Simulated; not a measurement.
Mulliken charges of CH5FOSSi, SMILES `OC(F)([SiH3])S` from r2SCAN/def2-TZVPP (PBE0-D4/def2-TZVP geometry).

```
atom   x (Å)   y (Å)   z (Å)  charge (e)
  O1  -1.060   1.297   0.432      -0.304
  C2   0.019   0.586  -0.008       0.273
  F3   0.515   1.148  -1.177      -0.206
 Si4  -0.492  -1.229  -0.348       0.279
  S5   1.343   0.680   1.259      -0.187
  H6  -0.770   2.182   0.695       0.207
  H7  -1.530  -1.262  -1.408      -0.060
  H8   0.729  -1.943  -0.796      -0.061
  H9  -1.006  -1.808   0.914      -0.049
 H10   2.335   0.298   0.439       0.108
```

Problem. By hand: the dipole of these point charges (1 e Å = 4.8032 D).

Solution. Σ q r = (0.022, -0.174, 0.056) e Å, of length 0.184 e Å = 0.88 D.

Problem. How does the dipole of the full density compare? (Best estimate.)

Solution. The calculation gave: (0.079, -0.009, 0.052) e Å, 0.46 D; the point charges give 1.91 times that, at 69° from its direction.

Point charges leave out the atoms' own dipoles, such as those of lone pairs, and Mulliken's split depends on the basis, so the two needn't agree.

Wall times of runs on this molecule (10 atoms): PBE0-D4/def2-TZVPP single point, 2.5 s; PBE0-D4/def2-TZVP relaxation, 22 s. They ran on 4 threads of Arm Neoverse V2. The hosts were shared, and the program was a development build.
